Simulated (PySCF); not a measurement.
Isomers of C8H14Si, mass 138.086 u with the commonest isotopes. The calculation used PBE0/pcSseg-1 in PySCF (dipole) on a GFN2-xTB geometry, gas phase. One conformer each, none proved a minimum here; rigid rotors.

**Question.** Order these by out-of-plane moment Σ m c² = (Ia + Ib − Ic)/2, largest first.
A. `[CH:1]#[C:2][CH2:3][CH2:4][CH2:5][SiH:6]1[CH2:7][CH2:8][CH2:9]1` with C2–C3–C4–C5 -64°, C3–C4–C5–Si6 177°, C4–C5–Si6–C7 168°, C5–Si6–C7–C8 -126°, Si6–C7–C8–C9 13°, C7–C8–C9–Si6 -13°, C5–Si6–C9–C8 126°
B. `[CH2:1]=[CH:2][CH2:3][C@@:4]1([CH:5]=[CH2:6])[SiH2:7][C@@H:8]1[CH3:9]` with C1–C2–C3–C4 -118°, C2–C3–C4–C5 -78°, C3–C4–C5–C6 3°
C. `[CH2:1]=[CH:2]/[CH:3]=[C:4](/[CH3:5])[CH2:6][SiH2:7][CH:8]=[CH2:9]` with C1–C2–C3–C4 179°, C3–C4–C6–Si7 -90°, C4–C6–Si7–C8 61°, C6–Si7–C8–C9 133°
D. `[CH:1]#[C:2][CH2:3]/[C:4]([SiH3:5])=[CH:6]\[CH2:7][CH2:8][CH3:9]` with C2–C3–C4–Si5 107°, C4–C6–C7–C8 -117°, C6–C7–C8–C9 67°

**Answer.** B (69.95 u·Å²), D (67.21 u·Å²), C (41.84 u·Å²), A (28.62 u·Å²).

**Question.** Order these by rotational constant A, smallest first.
A. `[CH2:1]=[CH:2][CH2:3][C@@:4]1([CH:5]=[CH2:6])[SiH2:7][C@@H:8]1[CH3:9]` with C1–C2–C3–C4 -118°, C2–C3–C4–C5 -78°, C3–C4–C5–C6 3°
B. `[CH:1]#[C:2][CH2:3][CH2:4][CH2:5][SiH:6]1[CH2:7][CH2:8][CH2:9]1` with C2–C3–C4–C5 -64°, C3–C4–C5–Si6 177°, C4–C5–Si6–C7 168°, C5–Si6–C7–C8 -126°, Si6–C7–C8–C9 13°, C7–C8–C9–Si6 -13°, C5–Si6–C9–C8 126°
C. `[CH:1]#[C:2][CH2:3]/[C:4]([SiH3:5])=[CH:6]\[CH2:7][CH2:8][CH3:9]` with C2–C3–C4–Si5 107°, C4–C6–C7–C8 -117°, C6–C7–C8–C9 67°

**Answer.** C (1424 MHz), A (1763 MHz), B (3785 MHz).

**Question.** Order these by rotational constant C, smallest first.
A. `[CH:1]#[C:2][CH2:3]/[C:4]([SiH3:5])=[CH:6]\[CH2:7][CH2:8][CH3:9]` with C2–C3–C4–Si5 107°, C4–C6–C7–C8 -117°, C6–C7–C8–C9 67°
B. `[CH2:1]=[CH:2][CH2:3][C@@:4]1([CH:5]=[CH2:6])[SiH2:7][C@@H:8]1[CH3:9]` with C1–C2–C3–C4 -118°, C2–C3–C4–C5 -78°, C3–C4–C5–C6 3°
C. `[CH:1]#[C:2][CH2:3][CH2:4][CH2:5][SiH:6]1[CH2:7][CH2:8][CH2:9]1` with C2–C3–C4–C5 -64°, C3–C4–C5–Si6 177°, C4–C5–Si6–C7 168°, C5–Si6–C7–C8 -126°, Si6–C7–C8–C9 13°, C7–C8–C9–Si6 -13°, C5–Si6–C9–C8 126°

**Answer.** C (492.8 MHz), A (660.0 MHz), B (824.1 MHz).

```json
{"SMILES": "C#CC/C([SiH3])=C\\CCC", "point group": "C1", "Ia (u·Å²)": "354.84", "Ib (u·Å²)": "545.31", "Ic (u·Å²)": "765.74", "κ": "-0.30", "μa (D)": "1.11", "μb (D)": "0.01", "μc (D)": "0.06"}
{"SMILES": "C=CC[C@@]1(C=C)[SiH2][C@@H]1C", "point group": "C1", "Ia (u·Å²)": "286.68", "Ib (u·Å²)": "466.46", "Ic (u·Å²)": "613.23", "κ": "-0.45", "μa (D)": "0.57", "μb (D)": "0.65", "μc (D)": "0.08"}
{"SMILES": "C#CCCC[SiH]1CCC1", "point group": "C1", "Ia (u·Å²)": "133.53", "Ib (u·Å²)": "949.30", "Ic (u·Å²)": "1025.59", "κ": "-0.98", "μa (D)": "0.06", "μb (D)": "0.53", "μc (D)": "0.37"}
{"SMILES": "C=C/C=C(/C)C[SiH2]C=C", "point group": "C1", "Ia (u·Å²)": "361.65", "Ib (u·Å²)": "476.30", "Ic (u·Å²)": "754.27", "κ": "0.08", "μa (D)": "0.20", "μb (D)": "0.31", "μc (D)": "0.09"}
```

Run times: 4 timed runs behind this (PBE0/pcSseg-1 NMR shielding; inputs of 23 atoms) took 45 to 71 s of wall time each, on one thread of Arm Neoverse V1 or Intel Xeon 6975P-C (where recorded). Some hosts were shared with other jobs, which can slow a run.
